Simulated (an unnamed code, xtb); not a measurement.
One start relaxed at several levels (xtb for GFN2-xTB, else the unnamed code in def2-TZVP with def2 ECPs; correlated levels with the program's default frozen cores; the unnamed code runs unrestricted): H2Sb (intended: SMILES [SbH2]), bond Sb1-H2 stretched by 1.4 A.

```xyz
3

Sb    -1.1021     0.4848     0.0989
H      1.0868    -1.5628     0.9592
H      0.0154     1.0780    -1.0583
```
Charge 0, spin multiplicity 2.

Bonds are judged by distance (1.2 times the sum of covalent radii, 1.32 for bridging hydrogen, 1.5 where pieces are held stiffly; atoms across a flat four-ring of two O, N, S or halogen bridges, and doubly bridged s-block atoms, are not joined).

The multiplicity alone is fixed; the levels may sit in different spatial states.

```csv
level,first stationary point,lowering from it (kcal/mol),final structure,point group,Sb–H bonds (Å),lowest mode (cm⁻¹),"rough cost (core-s, shared machine)"
GFN2-xTB,minimum,0.0,same bonds,C2v,1.716 to 1.717,838,-
HF,minimum,0.0,same bonds,C2v,1.700,926,10
MP2,minimum,0.0,same bonds,C2v,1.691,877,20
CCSD(T),minimum,0.0,same bonds,C2v,1.705,853,200
```

Spin–orbit coupling is left out, which matters for heavy atoms.
GFN2-xTB: This xTB method has no spin polarisation; the multiplicity only sets the occupations.
HF: At the end point <S²> = 0.77.
MP2, CCSD(T): At the end point <S²> of the reference = 0.77.
CCSD(T): Frozen orbitals beyond the core potentials: 4.
